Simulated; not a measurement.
Initial-state core-level shifts of the radon ion Rn3+ when its valence configuration changes from [Hg] 6p3. Calculated with a radial shooting solver on a logarithmic mesh with Libxc functionals: Dirac Kohn-Sham, PBEsol, spin-unpolarised, spherical densities, point nucleus; open shells fill j = l - 1/2 first. Shifts are changes of the shell-averaged eigenvalues in eV (positive: less bound).

valence                          2s       3s       3p       5s
[Xe] 4f14 5d9 6s2 6p4        -7.973   -7.797   -7.794   -6.816
[Xe] 4f13 5d10 6s2 6p4      -26.271  -28.745  -28.671  -12.304
[Xe] 4f14 5d9.5 6s2 6p3.5    -3.975   -3.891   -3.889   -3.415
[Xe] 4f12 5d9 6s2 6p6       -61.768  -66.531  -66.370  -31.571
[Xe] 4f14 5d10 6s1 6p4       -2.056   -2.064   -2.063   -2.002
[Xe] 4f12 5d10 6s2 6p5      -53.345  -58.342  -58.186  -24.678
[Xe] 4f13.5 5d10 6s2 6p3.5  -13.034  -14.265  -14.229   -6.143
[Xe] 4f14 5d8 6s2 6p5       -16.035  -15.660  -15.652  -13.580

Time and hardware: 9 timed runs behind this took 0.25 s of wall time each, on one thread (processor not recorded).
